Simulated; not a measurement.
C6H7N, charge +1, doublet, at a GFN2-xTB geometry (a state made from the parent by changing its charge; the spin is typed, not shown lowest). Base run: PBE0/STO-3G.

The program was given this input:
Input:
```yaml
crystal:
  periodic: [false, false, false]
  atoms:
    - {symbol: N, position_ang: [2.24411395, -0.28895248, 0.14635090]}
    - {symbol: C, position_ang: [0.93211358, -0.12001910, 0.06078820]}
    - {symbol: C, position_ang: [0.32522718, 1.08739034, 0.52467579]}
    - {symbol: C, position_ang: [-1.03079922, 1.25059773, 0.43116173]}
    - {symbol: C, position_ang: [-1.82871119, 0.23546515, -0.11926022]}
    - {symbol: C, position_ang: [-1.24912091, -0.95703484, -0.57984774]}
    - {symbol: C, position_ang: [0.10468008, -1.14274527, -0.49663919]}
    - {symbol: H, position_ang: [2.68392774, -1.14050543, -0.17937025]}
    - {symbol: H, position_ang: [2.83917703, 0.42934956, 0.53956200]}
    - {symbol: H, position_ang: [0.95089633, 1.85997375, 0.94584035]}
    - {symbol: H, position_ang: [-1.49248941, 2.16122649, 0.78053840]}
    - {symbol: H, position_ang: [-2.89732765, 0.37306038, -0.18895052]}
    - {symbol: H, position_ang: [-1.87704784, -1.72736433, -1.00028428]}
    - {symbol: H, position_ang: [0.56372906, -2.05499716, -0.84706338]}
basis:
  gaussian:
    orbitals: STO-3G
hamiltonian:
  xc: pbe0
total_charge: 1
magnetization: {spin_polarized: true, initial_magnetization: 1}
```

The bond that is stretched is that between atoms 8 and 1. A test that says stable can miss a lower solution.

The base run was repeated with changes; each row names its change, and settings that it needs were set with it.

```
change                                                           ΔE vs base (kcal/mol)  <S^2>       stability test says
---------------------------------------------------------------  ---------------------  -----  ------------------------
base                                                                             0.000  0.785                   minimum
spin_polarized = on; lower_state_search = off                                    0.000  0.785  undecided (no full test)
spin_polarized = on; lower_state_search = standard                               0.000  0.785                   minimum
bond × 1.25                                                                      17.93  0.789                   minimum
spin_polarized = on; lower_state_search = off; bond × 1.25                       17.93  0.789  undecided (no full test)
spin_polarized = on; lower_state_search = standard; bond × 1.25                  17.93  0.789                   minimum
bond × 1.5                                                                       57.68  0.796                   minimum
spin_polarized = on; lower_state_search = off; bond × 1.5                        57.68  0.796  undecided (no full test)
spin_polarized = on; lower_state_search = standard; bond × 1.5                   57.68  0.796                   minimum
bond × 1.8                                                                       102.5  0.978                   minimum
spin_polarized = on; lower_state_search = off; bond × 1.8                        102.5  0.978  undecided (no full test)
spin_polarized = on; lower_state_search = standard; bond × 1.8                   102.5  0.978                   minimum
bond × 2.2                                                                       132.4  1.456                   minimum
spin_polarized = on; lower_state_search = off; bond × 2.2                        132.4  1.456  undecided (no full test)
spin_polarized = on; lower_state_search = standard; bond × 2.2                   132.4  1.456                   minimum
bond × 3.0                                                                       136.6  1.015                   minimum
spin_polarized = on; lower_state_search = off; bond × 3.0                        136.6  1.015  undecided (no full test)
spin_polarized = on; lower_state_search = standard; bond × 3.0                   136.6  1.015                   minimum
```

On stretching, the SCF can end on different states; <S^2> shows the spin contamination of each.
